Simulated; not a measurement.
Input: A basis named .json is the Basis Set Exchange file of that set.

Input:
```yaml
crystal:
  periodic: [false, false, false]
  atoms:
    - {symbol: Co, position_ang: [0.00000000, 0.00000000, 0.00000000]}
basis:
  gaussian:
    orbitals: def2-TZVPPD.json
total_charge: -1
magnetization: {spin_polarized: true, initial_magnetization: 2}
correlation: {method: ccsd_t, electrons: outside_noble_gas}
scf: {lower_state_search: full}
```

### Question
Which total energy does the run end on?

### Answer
-1381.65774 Eh (CCSD(T)/def2-TZVPPD). The basis has 67 functions.
